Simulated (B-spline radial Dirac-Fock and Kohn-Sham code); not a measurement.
Diagram lines of Fm

System: the Fm atom, configuration [Rn] 5f12 7s1 7p1 (not the ground configuration).

These are calculated numbers from a radial finite-basis atomic code; the model is ΔSCF Dirac-Fock with Breit, self-energy and vacuum polarisation, finite nucleus, configuration average. A line energy is the difference of two single-hole energies; the list is a selection of electric-dipole transitions between resolved j subshells. The model has no electron correlation.

| line | energy (eV) | wavelength (Å) |
| --- | --- | --- |
| K-N3 | 140535.1 | 0.088223 |
| K-N2 | 140160.2 | 0.088459 |
| K-M3 | 136504.2 | 0.090828 |
| K-M2 | 135134.2 | 0.091749 |
| K-L3 | 121052.9 | 0.10242 |
| K-L2 | 115278.2 | 0.10755 |
| L1-O3 | 27306.2 | 0.45405 |
| L2-O4 | 26486.9 | 0.46810 |
| L1-N3 | 26200.3 | 0.47322 |
| L1-N2 | 25825.3 | 0.48009 |
| L2-N4 | 25569.7 | 0.48489 |
| L2-N1 | 24682.5 | 0.50232 |
